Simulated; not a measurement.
Polarisability of neutral curium, [Rn] 5f7 6d1 7s2, at imaginary frequency. Calculated with a radial shooting solver on a logarithmic mesh with Libxc functionals: scalar-relativistic Kohn-Sham, LB94 model potential, spin-polarised, spherical densities, finite nucleus; open shells are filled with parallel spins first (spin-orbit coupling, left out, can overturn this in heavy ions); Fermi nuclear charge, rms radius 5.8153 fm. Response by self-consistent Sternheimer equations with the Hartree and adiabatic LDA kernel, the relativistic mass of each level held fixed and spin-orbit coupling left out.

w (hartree)  alpha1(iw) (bohr^3)
0.00266                    93.89
0.0143                     93.22
0.0360                     89.71
0.0697                     80.46
0.118                      65.02
0.186                      47.18
0.280                      31.74
0.413                      20.64
0.605                      13.33
0.892                      8.555
1.35                       5.294
2.12                       3.003
3.59                       1.464
6.94                      0.5434
17.5                      0.1197

Static values: alpha1 = 93.92 bohr^3 (13.92 angstrom^3; uncoupled 174.2). C6 = 1320, triple-dipole C9 = 85680 atomic units. One-pole (London) frequency 4 C6 / (3 alpha1^2) = 0.200 hartree, against 0.234 for minus the highest occupied eigenvalue. Recommended static value: 144 bohr^3 (Schwerdtfeger and Nagle, 2023 table).

Cost: the calculation behind this took 2.6 s (wall time) on one thread (processor not recorded).
